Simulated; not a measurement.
Born–Oppenheimer molecular dynamics of FHISi (4 atoms, charge 1, multiplicity 1). It goes on from the last frame of an earlier run, with new velocities.

Level of theory: RKS PBE-D4/def2-SVP.

- ensemble: NVT, Nosé–Hoover chain
- time step: 1 fs
- steps asked: 100
- set temperature: 500 K
- thermostat: time constant 20 fs, chain length 1
- seed: 920771

First frame:

```xyz
4
Properties=species:S:1:pos:R:3
F -1.311 -0.433 0.815
Si -0.181 0.142 -0.185
I 2.043 -0.692 0.337
H -0.612 1.249 -1.179
```

What does the run give?

All steps were run.

```json
{
 "steps done": "100",
 "time covered": "100 fs",
 "mean temperature over the second half": "509 K",
 "spread of the potential energy over the second half": "6.8 meV per atom",
 "mean potential energy of the second half above the start": "-11.6 meV per atom"
}
```

The conserved energy stayed within 0.33 meV per atom of its start (net change 0.011 meV per atom), so the integration is sound. A run of 0.1 ps of so small a system gives no equilibrium averages. Limits of this set-up: the dipole of an ion depends on the origin.

What happens to the structure?

The same pairs are bonded in the first frame and the last. Pairs count as bonded within 1.25 times the sum of covalent radii (0.12 Å more for H–H). This is one draw of velocities; another would differ in detail.

How do temperature and energy run in time?


| time (fs) | T (K) | potential energy less start (eV) | conserved less start (meV/atom) |
| --- | --- | --- | --- |
| 0.0 | 500 | 0.000 | 0.00 |
| 3.0 | 662 | -0.043 | -0.23 |
| 6.0 | 560 | -0.018 | 0.21 |
| 9.0 | 669 | -0.051 | -0.22 |
| 12.0 | 541 | -0.022 | 0.18 |
| 15.0 | 687 | -0.068 | -0.05 |
| 18.0 | 723 | -0.089 | -0.25 |
| 21.0 | 521 | -0.047 | 0.11 |
| 24.0 | 490 | -0.051 | -0.28 |
| 27.0 | 230 | 0.010 | 0.11 |
| 30.0 | 274 | -0.005 | -0.09 |
| 33.0 | 317 | -0.020 | -0.18 |
| 36.0 | 293 | -0.014 | 0.01 |
| 39.0 | 389 | -0.040 | -0.26 |
| 42.0 | 279 | -0.009 | 0.11 |
| 45.0 | 479 | -0.059 | -0.14 |
| 48.0 | 623 | -0.092 | -0.13 |
| 51.0 | 693 | -0.106 | -0.10 |
| 54.0 | 681 | -0.103 | -0.23 |
| 57.0 | 418 | -0.035 | 0.11 |
| 60.0 | 418 | -0.036 | -0.15 |
| 63.0 | 343 | -0.016 | 0.00 |
| 66.0 | 428 | -0.037 | -0.06 |
| 69.0 | 565 | -0.070 | -0.24 |
| 72.0 | 432 | -0.032 | 0.08 |
| 75.0 | 498 | -0.048 | -0.18 |
| 78.0 | 407 | -0.020 | -0.03 |
| 81.0 | 421 | -0.021 | 0.02 |
| 84.0 | 588 | -0.060 | -0.20 |
| 87.0 | 537 | -0.041 | 0.10 |
| 90.0 | 669 | -0.072 | -0.20 |
| 93.0 | 544 | -0.037 | -0.02 |
| 96.0 | 482 | -0.020 | 0.01 |
| 99.0 | 539 | -0.034 | -0.14 |

The run took 92 s on 1 CPU thread of a shared host.
